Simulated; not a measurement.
# Nudged elastic band run: C2H2BrCl

Input:

```yaml
crystal:
  periodic: [false, false, false]
  atoms:
    - { symbol: C, position_ang: [0.541117, 0.24194, 0.545282] }
    - { symbol: C, position_ang: [-0.352427, -0.137407, -0.367845] }
    - { symbol: Cl, position_ang: [-1.488021, 0.958307, -1.089312] }
    - { symbol: Br, position_ang: [-0.479373, -1.931904, -0.981791] }
    - { symbol: H, position_ang: [1.238363, -0.477639, 0.975344] }
    - { symbol: H, position_ang: [0.582442, 1.282702, 0.872122] }
basis:
  gaussian: { orbitals: def2-SVP }
hamiltonian:
  xc: b3lyp
  dispersion: d4
neb:
  order_check: false
  images: 5
  f_tol: 0.5
  max_iterations: 60
  final_atoms:
    - { symbol: C, position_ang: [0.5411746, 0.24208817, 0.54534307] }
    - { symbol: C, position_ang: [-0.35253382, -0.1373307, -0.36786969] }
    - { symbol: Cl, position_ang: [-1.48796547, 0.95844156, -1.08915875] }
    - { symbol: Br, position_ang: [-0.47912182, -1.93224403, -0.98174889] }
    - { symbol: H, position_ang: [0.58188464, 1.28307161, 0.87185208] }
    - { symbol: H, position_ang: [1.23866287, -0.47802761, 0.97538218] }
  initial_path:
    images:
      - { positions_ang: [[0.541117, 0.24194, 0.545282], [-0.352427, -0.137407, -0.367845], [-1.488021, 0.958307, -1.089312], [-0.479373, -1.931904, -0.981791], [1.238363, -0.477639, 0.975344], [0.582442, 1.282702, 0.872122]] }
      - { positions_ang: [[0.55427288, 0.23821181, 0.53556686], [-0.35776588, -0.13621293, -0.37884248], [-1.36881479, 0.97681684, -1.22222842], [-0.5904919, -1.92822827, -0.83471399], [1.3521241, -0.24079035, 0.75662839], [0.45277659, 1.02620191, 1.09738964]] }
      - { positions_ang: [[0.56742875, 0.23448361, 0.52585172], [-0.36310476, -0.13501887, -0.38983996], [-1.24960858, 0.99532668, -1.35514484], [-0.70161079, -1.92455255, -0.68763698], [1.46588521, -0.0039417, 0.53791279], [0.32311118, 0.76970181, 1.32265727]] }
      - { positions_ang: [[0.58058463, 0.23075542, 0.51613658], [-0.36844364, -0.1338248, -0.40083744], [-1.13040237, 1.01383652, -1.48806126], [-0.81272969, -1.92087682, -0.54055997], [1.57964631, 0.23290696, 0.31919718], [0.19344577, 0.51320172, 1.54792491]] }
      - { positions_ang: [[0.56744795, 0.234533, 0.52587208], [-0.36314037, -0.13499343, -0.38984819], [-1.24959007, 0.99537153, -1.35509376], [-0.70152707, -1.92466589, -0.68762295], [1.24705909, 0.58296184, 0.50341548], [0.54185147, 0.18279195, 1.35707733]] }
      - { positions_ang: [[0.55431128, 0.23831059, 0.53560757], [-0.35783709, -0.13616207, -0.37885894], [-1.36877777, 0.97690654, -1.22212626], [-0.59032444, -1.92845496, -0.83468592], [0.91447186, 0.93301672, 0.68763378], [0.89025717, -0.14761783, 1.16622976]] }
      - { positions_ang: [[0.5411746, 0.24208817, 0.54534307], [-0.35253382, -0.1373307, -0.36786969], [-1.48796547, 0.95844156, -1.08915875], [-0.47912182, -1.93224403, -0.98174889], [0.58188464, 1.28307161, 0.87185208], [1.23866287, -0.47802761, 0.97538218]] }
```

Command:

```bash
$ dft run input.yaml --threads 1 --pin off --max-ram 2048MiB --backend cpu --events-out ev --progress --plain --runs-dir out
```

Output, in part (warnings, iteration lines, the closing report on the highest movable image, with atoms numbered from 0):

```
NEB end point (image 0): max|allowed force component| = 8.003e-3 eV/Å (the criterion of neb.relax_end_points is 1.000e-1)
NEB end point (image 6): max|allowed force component| = 9.761e-3 eV/Å (the criterion of neb.relax_end_points is 1.000e-1)
NEB iter   1: max|band force component| = 2.614e1 eV/Å  barrier→ = 8.4778 eV  barrier← = 8.4778 eV  Δτ_max = 0.1974 Å  (194 SCF iters)
NEB iter   2: max|band force component| = 4.884e0 eV/Å  barrier→ = 3.3426 eV  barrier← = 3.3426 eV  Δτ_max = 0.0909 Å  (163 SCF iters)
NEB iter   3: max|band force component| = 1.943e0 eV/Å  barrier→ = 3.2378 eV  barrier← = 3.2378 eV  Δτ_max = 0.1098 Å  (159 SCF iters)
NEB iter   4: max|band force component| = 6.823e-1 eV/Å  barrier→ = 3.2072 eV  barrier← = 3.2072 eV  Δτ_max = 0.1171 Å  (164 SCF iters)
NEB iter   5: max|band force component| = 1.627e0 eV/Å  barrier→ = 3.1809 eV  barrier← = 3.1809 eV  Δτ_max = 0.0568 Å  (171 SCF iters)
NEB iter   6: max|band force component| = 4.249e-1 eV/Å  barrier→ = 3.1436 eV  barrier← = 3.1436 eV  CI = image 3  Δτ_max = 0.0000 Å  (327 SCF iters)
Total energy: -84658.89504717 eV, -3111.1570091234 hartree
Atom 0 at     0.556483     0.381365     0.552156 Å, force     0.314386     0.125665    -0.050782 eV/Å
Atom 1 at    -0.316717    -0.045950    -0.361240 Å, force    -0.106228     0.424341    -0.078493 eV/Å
Atom 2 at    -1.182153     0.893744    -1.548303 Å, force     0.192007    -0.287664     0.317600 eV/Å
Atom 3 at    -0.938326    -2.004385    -0.668379 Å, force    -0.058094    -0.168290    -0.095875 eV/Å
Atom 4 at     1.633457     0.222745     0.368980 Å, force    -0.172063    -0.085441    -0.050706 eV/Å
Atom 5 at     0.289358     0.488480     1.610585 Å, force    -0.170008    -0.008610    -0.041745 eV/Å
Dipole moment:     0.053709     0.198729     0.015124 e Å
```

The run converged. The threshold of 0.5 eV/Å is loose, so the images may lie well off the minimum-energy path. Neighbouring images differ by up to 1.5 eV, so the band resolves the path poorly. The order of the stationary point at the top wasn't checked.

Final band (atoms are numbered from 1 in the order of the input):

```json
{"image": "0", "path coordinate (Å)": "0.00", "energy (kJ/mol)": "0.0", "dihedral H6–C1–C2–Br4 (°)": "180"}
{"image": "1", "path coordinate (Å)": "0.59", "energy (kJ/mol)": "40.9", "dihedral H6–C1–C2–Br4 (°)": "-147"}
{"image": "2", "path coordinate (Å)": "1.19", "energy (kJ/mol)": "157.7", "dihedral H6–C1–C2–Br4 (°)": "-112"}
{"image": "3", "path coordinate (Å)": "1.78", "energy (kJ/mol)": "303.3", "dihedral H6–C1–C2–Br4 (°)": "-77"}
{"image": "4", "path coordinate (Å)": "2.37", "energy (kJ/mol)": "158.0", "dihedral H6–C1–C2–Br4 (°)": "-56"}
{"image": "5", "path coordinate (Å)": "2.97", "energy (kJ/mol)": "40.8", "dihedral H6–C1–C2–Br4 (°)": "-30"}
{"image": "6", "path coordinate (Å)": "3.56", "energy (kJ/mol)": "0.0", "dihedral H6–C1–C2–Br4 (°)": "0"}
```

Run time: 2 min on 1 thread of Intel(R) Xeon(R) Processor @ 2.70GHz, with other jobs on the host, peak memory 0.21 GiB.
